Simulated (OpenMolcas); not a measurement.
Ti3+ (d1) in a complex was computed by SS-CASPT2, IPEA 0.25 Eh, imaginary shift 0.1 Eh with the d shell active (OpenMolcas, ANO-RCC-VTZP on the metal). Its lowest spin-free states, and all those of the highest spin:

```json
{"2S+1": "2", "Degeneracy": "3", "E (cm-1)": "0"}
{"2S+1": "2", "Degeneracy": "2", "E (cm-1)": "35240"}
```

Question: Is the site octahedral, tetrahedral or cube-like, axial, or of lower symmetry?

Answer: The states with 2S+1 = 2 have orbital degeneracies 3, 2. Threefold states need a cubic site. For d1 at this spin an octahedron puts the threefold T2 below the twofold E and a tetrahedron or cube puts the twofold E below the threefold T2, so the site is octahedral. The first gap at this spin, 35200 cm-1, is |10Dq| in ligand-field theory. The run had Ti3+ with 6 ligands (cyanide (C-bound)) in octahedral coordination (Oh) at 2.05 Å. A charge of +0.5 e stands 2.6 Å behind each ligand. Ligand basis ANO-RCC-VDZP.

Over all roots computed the reference weight is 0.56; a low but even weight reflects the number of correlated electrons. An orbital triplet at a regular site is open to Jahn-Teller coupling, which can distort the site and quench the lowest spin-orbit gaps and is left out. The least metal-like active orbital is 84 % on the metal (Löwdin) and no ligand orbital is active, so the numbers are rough. Ligand-to-metal charge-transfer states are missing. With one d shell and no ligand orbital active, 10Dq can be off by a tenth or more. No π* orbital is active, which lowers the field, and the bond length is a model value, so 10Dq can be off either way by tens of per cent, and charge-transfer states below the high d-d states are missing. No measured value stands beside these numbers; the geometry is a model, was not optimised and need not be the one that this ion takes.

The OpenMolcas run behind this (13 atoms in its input) needed 59 s (wall time) on one thread of Arm Neoverse V2. Launch command: `OMP_NUM_THREADS=1 MOLCAS_MEM=2457 MOLCAS_PROJECT=a pymolcas a.inp > a.log`. The host was shared with other jobs.
